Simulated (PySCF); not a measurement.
Someone meant to run PySCF with PBE0/6-31G on F₃Ga, triplet, geometry from GFN2-xTB (such geometries of metal compounds can be far from the true shape) (a higher spin typed on purpose: for a closed-shell molecule this is an excited state).

The PySCF input:
```python
from pyscf import gto, scf, dft

mol = gto.Mole()
mol.atom = '''
    Ga   -0.04215354   -0.27733419    0.26312251
    F    -1.87966765   -0.45010959   -0.39611993
    F     0.09938708    1.36647382   -0.78632843
    F     1.92547612    0.03889799    0.27613747
'''
mol.basis = '6-31g'
mol.spin = 2
mol.verbose = 3
mol.build()

mf = dft.UKS(mol)
mf = mf.define_xc_('0.25*HF + 0.75*PBE, PBE', xctype='GGA')
mf.kernel()
```

What the program printed (banner, timings and long lists left out):

```
converged SCF energy = -2197.61799001027  <S^2> = 2.0013022  2S+1 = 3.000868
```

### Question
Why isn't this the intended calculation, and what should change?

### Answer
The hybrid was given through define_xc_ with an HF term. The run ends without an error, but the exact-exchange term is dropped: -2197.61799 Eh against -2223.38043 Eh for the correct input. Mend: mf.xc = 'pbe0'.
```diff
 mf = dft.UKS(mol)
-mf = mf.define_xc_('0.25*HF + 0.75*PBE, PBE', xctype='GGA')
+mf.xc = 'pbe0'
 mf.kernel()
```
